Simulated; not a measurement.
The numbers below are computed, except where a source is named.
Species: Lv. Configuration: [Rn] 5f14 6d9.5 7s2 7p4 6f0.5 (fractional occupations, a model configuration).

Level of theory: Dirac Kohn-Sham, PBE, spin-unpolarised, spherical densities, point nucleus; open shells fill j = l - 1/2 first (a radial shooting solver on a logarithmic mesh with Libxc functionals).

Energy parts (eV):
part                       energy
total                 -1429010.05
kinetic                2220519.55
electron-nucleus      -4128084.55
Hartree                 499305.18
exchange-correlation    -20750.23

Orbitals (lengths in bohr, moments of r in powers of bohr; <r^-3> diverges for s and p1/2; r(max) is where P^2 peaks):
\begin{tabular}{lrrrrr}
orbital & occ. & eigenvalue (eV) & r(max) & <r^-3> & <1/r> \\ \hline
1s1/2 & 2 & -213588.4 & 0.004631 & - & 215.8 \\
2s1/2 & 2 & -44246.69 & 0.03183 & - & 58.53 \\
2p1/2 & 2 & -42842.22 & 0.02022 & - & 57.90 \\
2p3/2 & 4 & -29391.72 & 0.03315 & 85050 & 29.99 \\
3s1/2 & 2 & -11951.01 & 0.09267 & - & 19.97 \\
3p1/2 & 2 & -11344.24 & 0.08425 & - & 19.71 \\
3p3/2 & 4 & -8066.142 & 0.1092 & 23540 & 12.28 \\
3d3/2 & 4 & -7257.062 & 0.08222 & 4275 & 12.18 \\
3d5/2 & 6 & -6731.171 & 0.08811 & 2749 & 11.21 \\
4s1/2 & 2 & -3484.937 & 0.2060 & - & 8.351 \\
4p1/2 & 2 & -3200.921 & 0.2009 & - & 8.175 \\
4p3/2 & 4 & -2255.442 & 0.2461 & 7022 & 5.669 \\
4d3/2 & 4 & -1858.555 & 0.2321 & 1256 & 5.502 \\
4d5/2 & 6 & -1714.240 & 0.2432 & 776.3 & 5.152 \\
4f5/2 & 6 & -1194.928 & 0.1977 & 213.6 & 4.944 \\
4f7/2 & 8 & -1151.974 & 0.2024 & 191.9 & 4.814 \\
5s1/2 & 2 & -946.5747 & 0.4090 & - & 3.831 \\
5p1/2 & 2 & -820.7095 & 0.4129 & - & 3.693 \\
5p3/2 & 4 & -542.9682 & 0.4964 & 2058 & 2.728 \\
5d3/2 & 4 & -372.8943 & 0.5100 & 337.0 & 2.531 \\
5d5/2 & 6 & -335.1663 & 0.5324 & 203.8 & 2.386 \\
6s1/2 & 2 & -195.8671 & 0.7977 & - & 1.730 \\
6p1/2 & 2 & -148.9221 & 0.8341 & - & 1.607 \\
5f5/2 & 6 & -132.1364 & 0.5622 & 43.71 & 2.044 \\
5f7/2 & 8 & -123.6230 & 0.5739 & 38.64 & 1.990 \\
6p3/2 & 4 & -85.3139 & 1.023 & 443.3 & 1.198 \\
6d3/2 & 4 & -32.7809 & 1.180 & 52.07 & 0.9635 \\
6d5/2 & 5.5 & -27.1507 & 1.247 & 29.73 & 0.8965 \\
7s1/2 & 2 & -24.8458 & 1.725 & - & 0.6811 \\
7p1/2 & 2 & -13.6279 & 1.960 & - & 0.5678 \\
7p3/2 & 2 & -6.5741 & 2.642 & 41.16 & 0.3950 \\
6f5/2 & 0.5 & -0.2829 & 26.83 & 0.00008819 & 0.03994 \\
\end{tabular}

The highest occupied level is 6f5/2 at -0.283 eV. Summed over all electrons, <r^2> = 471.4 bohr^2, which gives a Langevin (diamagnetic) susceptibility term of -373 x 10^-6 cm^3/mol.

Run on one thread of a shared host, so times are rough (AMD EPYC 7R43 64-Core Processor): 0.62 s of CPU time, 0.62 s wall, 54 iterations on 2728 mesh points.

Empty levels of this run are not shown, since the potential may be unsettled where no density lies.
